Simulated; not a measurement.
The numbers below are computed, except where a source is named.
Species: Cm. Configuration: [Rn] 5f7 6d1 7s2.

Level of theory: scalar-relativistic Kohn-Sham, LDA (Slater exchange, Perdew-Wang correlation), spin-unpolarised, spherical densities, point nucleus (a radial shooting solver on a logarithmic mesh with Libxc functionals).

Energy parts (Ry):
total: -62420.7549
kinetic: 74968.1509
electron-nucleus: -159461.6911
Hartree: 23062.5595
exchange-correlation: -989.7742

Orbitals (lengths in bohr, moments of r in powers of bohr):
orbital  occ.  eigenvalue (Ry)      <r^2>
1s          2        -9473.336  0.0002311
2s          2        -1800.968   0.003434
2p          6        -1471.455   0.003150
3s          2        -461.1005    0.02202
3p          6        -370.6570    0.02406
3d         10        -297.6767    0.02010
4s          2        -120.5525     0.1007
4p          6        -91.08565     0.1191
4d         10        -63.35645     0.1292
4f         14        -34.59217     0.1250
5s          2        -27.52234     0.4191
5p          6        -18.18508     0.5376
5d         10         -8.89548     0.7346
5f          7         -0.50877      1.880
6s          2         -4.13670      2.013
6p          6         -1.91858      3.194
6d          1         -0.15998      12.26
7s          2         -0.34579      16.30
7p          0         -0.08682      39.17

The highest occupied level is 6d at -2.177 eV. The density falls to 0.001 e/bohr^3 at r = 5.19 bohr. For comparison, the ionisation energy in NIST's Atomic Spectra Database is 5.992 eV (measured). In exact Kohn-Sham theory the highest level is minus the ionisation energy, but local and semilocal functionals leave it too shallow, through self-interaction and a potential that decays too fast; potentials with the right tail come closer.

Beside tabulated values, note that spin-unpolarised runs miss the spin-polarisation part of the exchange energy of open shells, and scalar-relativistic runs lack spin-orbit coupling.

The calculation behind this took 0.22 s of wall time on one thread (processor not recorded).
